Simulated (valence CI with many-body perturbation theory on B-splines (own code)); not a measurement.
## E1 transitions of Cm⁹¹⁺

Calculated by configuration interaction combined with many-body perturbation theory (CI+MBPT): three valence electrons over a frozen Dirac-Fock core [He], radial functions for each j: 11 s, 11 p, 9 d, 7 f, 5 g, 2 h, 1 i, with the one-electron correlation potential Σ1, the two-electron term Σ2, the three-electron term Σ3, Breit, model QED; selected CI, second order for the rest (own B-spline code, finite nucleus).

No measured spectrum was set against this ion. As an estimate, large intervals hold to a few tenths of a per cent, small ones and those within an open d or f shell to about a per cent.

Lines 1 to 50 of 255 in falling wavelength, among levels below 227020 × 10³ cm⁻¹, chosen from the strongest by gf and those to the six lowest levels. Wavelengths and rates use the calculated energies. Electric multipoles are in the length gauge, E1 and E2 with the static RPA response of the core. Weak lines are less certain than strong ones. Lines between different terms over intervals too small for the method are left out, as are lines whose strength nearly cancels. The highest levels of a list are the least certain.

Levels are named by their leading jj configuration (3d3/2^4 stands for four electrons in 3d with j = 3/2), which in mixed levels can hold well under half, so a name can repeat and another be missing. Letters in brackets count levels of one name in rising energy.

```tsv
λ vac (Å)	Upper	Lower	A (s⁻¹)	log gf	Branch %
66.91	(2s^2 4d5/2) J=5/2	(2s^2 4p3/2) J=3/2	1.18e+11	-0.32	0.0
35.12	(2s 2p1/2 2p3/2) J=5/2	(2s^2 2p3/2) J=3/2	1.51e+10	-1.78	51.8
29.04	(2p1/2 2p3/2 3d5/2) J=7/2 [a]	(2p1/2 2p3/2 3p3/2) J=5/2 [a]	3.51e+11	-0.45	0.1
29.02	(2s 2p1/2 3d5/2) J=7/2	(2s 2p1/2 3p3/2) J=5/2	3.43e+11	-0.46	0.0
28.98	(2s 2p3/2 3d5/2) J=9/2	(2s 2p3/2 3p3/2) J=7/2	3.71e+11	-0.33	15.9
28.63	(2s 2p3/2 3d5/2) J=7/2 [b]	(2s 2p3/2 3p3/2) J=5/2 [b]	3.99e+11	-0.41	0.0
28.62	(2p1/2 2p3/2 3d5/2) J=9/2	(2p1/2 2p3/2 3p3/2) J=7/2	2.87e+11	-0.45	0.2
28.51	(2s^2 3d5/2) J=5/2	(2s^2 3p3/2) J=3/2	4.09e+11	-0.52	0.0
22.16	(2p1/2^2 2p3/2) J=3/2	(2s 2p1/2 2p3/2) J=5/2	1.39e+11	-1.39	0.1
19.42	(2s 2p1/2 4d3/2) J=3/2 [b]	(2s 2p1/2 4p1/2) J=1/2 [b]	2.36e+12	-0.27	0.1
19.32	(2s 2p1/2 4d3/2) J=1/2	(2s 2p1/2 4p1/2) J=1/2 [b]	3.71e+12	-0.38	0.1
19.07	(2s^2 4d3/2) J=3/2	(2s^2 4p1/2) J=1/2	4.46e+12	-0.01	0.2
19.04	(2s 2p1/2 4d3/2) J=3/2 [a]	(2s 2p1/2 4p1/2) J=1/2 [a]	4.39e+12	-0.02	0.3
19.02	(2s 2p1/2 4d3/2) J=5/2	(2s 2p1/2 4p1/2) J=3/2	4.45e+12	0.16	0.6
18.82	(2s 2p1/2 4d3/2) J=3/2 [b]	(2s 2p1/2 4p1/2) J=3/2	2.07e+12	-0.36	0.1
18.69	(2s 2p1/2 4p3/2) J=3/2 [b]	(2s 2p1/2 4s) J=1/2 [b]	2.41e+12	-0.30	0.2
18.68	(2s 2p1/2 4p3/2) J=1/2	(2s 2p1/2 4s) J=1/2 [b]	4.53e+12	-0.32	0.4
18.65	(2p1/2 2p3/2 3d5/2) J=5/2 [a]	(2s 2p1/2 4s) J=3/2	1.60e+12	-0.30	0.1
18.49	(2s 2p1/2 4p3/2) J=3/2 [a]	(2s 2p1/2 4s) J=1/2 [a]	5.38e+12	0.04	1.0
18.49	(2s^2 4p3/2) J=3/2	(2s^2 4s) J=1/2	5.23e+12	0.03	0.8
18.37	(2s 2p1/2 4p3/2) J=3/2 [b]	(2s 2p1/2 4s) J=3/2	2.11e+12	-0.37	0.2
18.28	(2s 2p1/2 4p3/2) J=5/2	(2s 2p1/2 4s) J=3/2	3.66e+12	0.04	0.2
8.171	(2p1/2 2p3/2 3d3/2) J=5/2 [b]	(2p1/2 2p3/2 3p1/2) J=3/2 [b]	8.26e+12	-0.30	0.1
8.150	(2s 2p1/2 3d3/2) J=3/2 [b]	(2s 2p1/2 3p1/2) J=1/2 [b]	7.72e+12	-0.51	0.1
8.132	(2p1/2 2p3/2 3d3/2) J=3/2 [b]	(2p1/2 2p3/2 3p1/2) J=3/2 [b]	8.32e+12	-0.48	0.1
7.958	(2s 2p3/2 3d3/2) J=5/2 [a]	(2s 2p3/2 3p1/2) J=3/2 [a]	6.65e+12	-0.42	0.1
7.945	(2s 2p3/2 3d3/2) J=5/2 [a]	(2s 2p3/2 3p1/2) J=5/2	7.63e+12	-0.36	0.1
7.921	(2s 2p3/2 3d3/2) J=5/2 [b]	(2s 2p3/2 3p1/2) J=3/2 [b]	1.44e+13	-0.09	0.3
7.909	(2s 2p3/2 3d3/2) J=3/2 [a]	(2s 2p3/2 3p1/2) J=3/2 [a]	1.16e+13	-0.36	0.2
7.906	(2s^2 3d3/2) J=3/2	(2s^2 3p1/2) J=1/2	1.41e+13	-0.28	0.2
7.897	(2p1/2^2 3d3/2) J=3/2	(2p1/2^2 3p1/2) J=1/2	1.46e+13	-0.26	1.6
7.895	(2s 2p3/2 3d3/2) J=7/2	(2s 2p3/2 3p1/2) J=5/2	1.43e+13	0.03	0.3
7.878	(2p1/2 2p3/2 3p3/2) J=3/2 [a]	(2p1/2 2p3/2 3s) J=3/2 [b]	9.72e+12	-0.44	0.7
7.873	(2p1/2 2p3/2 3d3/2) J=5/2 [a]	(2p1/2 2p3/2 3p1/2) J=3/2 [a]	1.13e+13	-0.20	1.5
7.867	(2s 2p1/2 3d3/2) J=3/2 [a]	(2s 2p1/2 3p1/2) J=1/2 [a]	1.40e+13	-0.29	0.9
7.847	(2p1/2 2p3/2 3d3/2) J=7/2	(2p1/2 2p3/2 3p1/2) J=5/2	1.48e+13	0.04	3.8
7.846	(2s 2p1/2 3d3/2) J=5/2	(2s 2p1/2 3p1/2) J=3/2	1.46e+13	-0.09	1.7
7.838	(2p1/2 2p3/2 3d3/2) J=3/2 [a]	(2p1/2 2p3/2 3p1/2) J=1/2	8.22e+12	-0.52	0.4
7.818	(2s 2p3/2 3p3/2) J=3/2 [a]	(2s 2p3/2 3s) J=3/2 [a]	1.70e+13	-0.21	1.8
7.814	(2s 2p1/2 3p3/2) J=3/2 [b]	(2s 2p1/2 3s) J=1/2 [b]	1.14e+13	-0.38	1.2
7.807	(2p1/2 2p3/2 3p3/2) J=7/2	(2p1/2 2p3/2 3s) J=5/2	1.86e+13	0.13	1.1
7.793	(2s 2p1/2 3p3/2) J=1/2	(2s 2p1/2 3s) J=1/2 [b]	1.75e+13	-0.50	1.2
7.774	(2p1/2 2p3/2 3p3/2) J=5/2 [a]	(2p1/2 2p3/2 3s) J=3/2 [a]	2.09e+13	0.05	1.5
7.761	(2s 2p3/2 3p3/2) J=5/2 [b]	(2s 2p3/2 3s) J=3/2 [b]	2.04e+13	0.04	2.3
7.694	(2s 2p3/2 3p3/2) J=7/2	(2s 2p3/2 3s) J=5/2	2.27e+13	0.21	56.4
7.687	(2s 2p3/2 3p3/2) J=5/2 [a]	(2s 2p3/2 3s) J=3/2 [a]	9.57e+12	-0.29	1.1
7.651	(2s 2p3/2 3p3/2) J=1/2 [a]	(2s 2p3/2 3s) J=3/2 [a]	1.92e+13	-0.47	1.2
7.628	(2s 2p3/2 3p3/2) J=3/2 [b]	(2s 2p3/2 3s) J=3/2 [b]	1.05e+13	-0.44	1.3
7.619	(2p1/2 2p3/2 3p3/2) J=5/2 [b]	(2p1/2 2p3/2 3s) J=3/2 [b]	1.02e+13	-0.27	0.7
7.617	(2s 2p1/2 3p3/2) J=3/2 [a]	(2s 2p1/2 3s) J=1/2 [a]	2.14e+13	-0.13	5.1
```

Problem. How does gf follow from A for the line at 19.07 Å?

Solution. gf = 1.4992 × (2J+1)_upper × A / σ², with σ = 5242775 cm⁻¹ and 2J+1 = 4: gf = 0.973.

Cost: the run behind this took 2.6 min of wall time on one thread of Arm Neoverse V1. The host was shared, so the time is rough.
